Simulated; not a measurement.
All-electron atom: Fr2+ in [Hg] 6p5. Method: scalar-relativistic Kohn-Sham, PBE, spin-polarised, spherical densities, finite nucleus; open shells are filled with parallel spins first (spin-orbit coupling, left out, can overturn this in heavy ions); Fermi nuclear charge, rms radius 5.6951 fm; computed with a radial shooting solver on a logarithmic mesh with Libxc functionals.

Unscreened Slater integrals over Kohn-Sham orbitals (cm^-1). They are taken over the spin-up orbitals.

F0(6p,6p): 92132
F2(6p,6p): 50530
F0(6p,6s): 100730
G1(6p,6s): 63093
F0(6p,5d): 112580
F2(6p,5d): 36885
G1(6p,5d): 12107
G3(6p,5d): 11068
F0(6s,6s): 113630
F0(6s,5d): 134020
G2(6s,5d): 24922
F0(5d,5d): 191270
F2(5d,5d): 101180
F4(5d,5d): 68434

Derived for the open shells (J is the average intra-shell exchange parameter used in DFT+U). 6p: J = F2/5 = 10110 cm^-1.

The run behind this took 0.27 s of wall time on one thread (processor not recorded).
